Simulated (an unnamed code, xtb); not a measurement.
One start relaxed at several levels (xtb for GFN2-xTB, else the unnamed code in def2-TZVP; correlated levels with the program's default frozen cores; the unnamed code runs restricted): Cl2K2, start arrangement: centred triangle, atoms in the order K-Cl-K-Cl.

```xyz
4

K      0.0000     0.0000     0.0000
Cl    -0.1815     2.5307    -2.3229
K     -2.7381    -0.7521     1.9417
Cl     2.9197    -1.7786     0.3812
```
Charge 0, spin multiplicity 1.

MP2 started from a stationary point reached with PBE0-D3(BJ)/def2-TZVP. Bonds are judged by distance (1.2 times the sum of covalent radii, 1.32 for bridging hydrogen, 1.5 where pieces are held stiffly; atoms across a flat four-ring of two O, N, S or halogen bridges, and doubly bridged s-block atoms, are not joined).

```json
[
 {"level": "GFN2-xTB", "first stationary point": "minimum", "lowering from it (kcal/mol)": "0.0", "final structure": "planar, 4 bonds (2 Cl with 2 neighbours, 2 K with 2 neighbours)", "point group": "D2h", "Cl–K bonds (Å)": "2.721", "lowest mode (cm⁻¹)": "56", "rough cost (core-s, shared machine)": "-"},
 {"level": "PBE0-D3(BJ)", "first stationary point": "minimum", "lowering from it (kcal/mol)": "0.0", "final structure": "planar, 4 bonds (2 Cl with 2 neighbours, 2 K with 2 neighbours)", "point group": "D2h", "Cl–K bonds (Å)": "2.881", "lowest mode (cm⁻¹)": "65", "rough cost (core-s, shared machine)": "100"},
 {"level": "MP2", "first stationary point": "minimum", "lowering from it (kcal/mol)": "0.0", "final structure": "planar, 4 bonds (2 Cl with 2 neighbours, 2 K with 2 neighbours)", "point group": "D2h", "Cl–K bonds (Å)": "2.892", "lowest mode (cm⁻¹)": "66", "rough cost (core-s, shared machine)": "200 (from a pre-relaxed start)"}
]
```

MP2: Frozen core orbitals: 20, fewer than the noble-gas cores hold.
